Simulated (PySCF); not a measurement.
Ranking problems on computed properties.

Species are written as SMILES; each is one conformer at its optimised geometry, gas phase, non-relativistic unless stated; the electronic structure was computed with PySCF and density fitting.

Dipoles, sizes and rotational constants follow the conformer. The torsions of the flexible species, by atom-mapped SMILES:
- `[CH3:1][c:2]1[cH:3][cH:4][c:5]([NH:6][SiH3:7])[o:8]1`: C4–C5–N6–Si7 7°
- `[CH3:1][O:2][CH2:3][P@@H:4](=[O:5])[CH:6]1[CH2:7][CH2:8]1`: C1–O2–C3–P4 179°, O2–C3–P4–O5 171°, C3–P4–C6–C7 66°
- `[CH2:1]=[C:2]([CH3:3])[SiH2:4][N:5]([CH3:6])[CH3:7]`: C1–C2–Si4–N5 121°, C2–Si4–N5–C6 -45°
- `[CH3:1]/[CH:2]=[CH:3]\[SiH2:4][N:5]([CH3:6])[CH3:7]`: C2–C3–Si4–N5 58°, C3–Si4–N5–C6 -170°
- `[CH2:1]=[CH:2][C@@H:3]([CH3:4])[NH+:5][SiH2:6][NH2:7]`: C1–C2–C3–C4 -115°, C2–C3–N5–Si6 -130°, C3–N5–Si6–N7 180°, H–N7–Si6–N5 36°, H–N7–Si6–N5 -167°
- `[CH3:1][C:2]1([SiH2:3][NH2:4])[CH2:5][CH2:6][CH2:7]1`: C1–C2–Si3–N4 66°, H–N4–Si3–C2 -46°, H–N4–Si3–C2 177°
- `[OH:1][SiH2:2][C:3]([F:4])([F:5])[C:6]([F:7])([F:8])[F:9]`: O1–Si2–C3–F4 -162°, Si2–C3–C6–F7 64°, H–O1–Si2–C3 -45°
- `[CH3:1][NH:2][Si@H:3]1[CH2:4][C@@H:5]([CH3:6])[CH2:7]1`: C1–N2–Si3–C4 176°

The conformers of `CC[Si@@H]1CCCN1`, `C[Si@@H]1CC[C@H](C#N)O1` and `CCN1CCC[SiH2]1` aren't listed.

Question: Rank by static isotropic polarisability, highest first (PBE0/def2-SVPD at GFN2-xTB geometries).
A. `Cc1ccc(N[SiH3])o1`
B. `C[Si@@H]1CC[C@H](C#N)O1`
C. `[P@H](=O)(C1CC1)COC`
D. `[Si@H]1(CC)NCCC1`

Answer: A (97.8 au), D (91.3 au), C (88.5 au), B (85.6 au).

Give the two extremes of that set as polarisability volumes in Å³.

`C[Si@@H]1CC[C@H](C#N)O1`: 12.69 Å³; `Cc1ccc(N[SiH3])o1`: 14.49 Å³.

Question: Rank by lowest singlet excitation, lowest first (TDDFT PBE0/def2-SVPD at GFN2-xTB geometries).
A. `CCN1CCC[SiH2]1`
B. `C[Si@@H]1CC[C@H](C#N)O1`
C. `Cc1ccc(N[SiH3])o1`
D. `C/C=C\[SiH2]N(C)C`
E. `CC[Si@@H]1CCCN1`
F. `C=C(C)[SiH2]N(C)C`

Answer: C (4.46 eV), D (4.65 eV), F (5.00 eV), A (5.41 eV), E (5.87 eV), B (7.24 eV).

Question: Rank by smallest rotational constant, lowest first (GFN2-xTB).
A. `COC[P@@H](=O)C1CC1`
B. `C[C@H](C=C)[NH+][SiH2]N` [radical]
C. `C#CCF`
D. `CC1([SiH2]N)CCC1`
E. `CN([SiH2]C(=C)C)C`

Answer: A (0.867 GHz), B (1.000 GHz), E (1.215 GHz), D (1.438 GHz), C (4.269 GHz).

Question: Rank by lowest triplet excitation (Tamm–Dancoff), highest first (TDA PBE0/def2-SVPD at GFN2-xTB geometries).
A. `C1C[C@@H](O[Si@@H]1C)C#N`
B. `CC[Si@@H]1CCCN1`
C. `C/C=C\[SiH2]N(C)C`
D. `C=C(C)[SiH2]N(C)C`
E. `c1cc(oc1C)N[SiH3]`
F. `CCN1CCC[SiH2]1`
G. `COC[P@@H](=O)C1CC1`

Answer: G (6.55 eV), A (6.34 eV), B (5.63 eV), F (5.20 eV), D (4.25 eV), C (4.13 eV), E (3.67 eV).

Question: Rank by HOMO energy, lowest first (PBE0/def2-SVPD at GFN2-xTB geometries).
A. `CN(C)[SiH2]C(=C)C`
B. `COC[P@@H](=O)C1CC1`
C. `C1CC[Si@@H](CC)N1`
D. `CC1=CC=C(N[SiH3])O1`
E. `[C@@H]1(C#N)O[Si@@H](CC1)C`

Answer: E (-8.47 eV), B (-7.64 eV), C (-6.48 eV), A (-6.29 eV), D (-5.29 eV).

By how much do the two ends of that ranking differ?

By 3.18 eV, between `Cc1ccc(N[SiH3])o1` and `C[Si@@H]1CC[C@H](C#N)O1`.

Question: Rank by electronic spatial extent ⟨r²⟩ about the centre of nuclear charge, highest first (B3LYP/def2-SVPD at GFN2-xTB geometries).
A. `O[SiH2]C(F)(F)C(F)(F)F`
B. `[SiH2](C1(CCC1)C)N`
C. `C#CCF`
D. `[C@H]1(C[Si@@H](C1)NC)C`

Answer: D (1258 bohr²), A (1196 bohr²), B (1017 bohr²), C (286 bohr²).

Give the two extremes of that set in Å².

`C#CCF`: 80 Å²; `CN[Si@H]1C[C@@H](C)C1`: 352 Å².

Run times: 12 timed runs behind this (inputs of 7 to 20 atoms) took 4 s to 1.8 min of wall time each (median 62 s), on one thread of various AMD EPYC and Arm Neoverse processors (where recorded). Among them: TDDFT PBE0/def2-SVPD (7 runs, 17 to 20 atoms), 43 s to 1.8 min each; TDDFT B3LYP/def2-SVPD (4 runs, 7 to 20 atoms), 4 to 99 s each. The times give a sense of scale, and aren't a controlled comparison. Some hosts were shared with other jobs, which can slow a run.
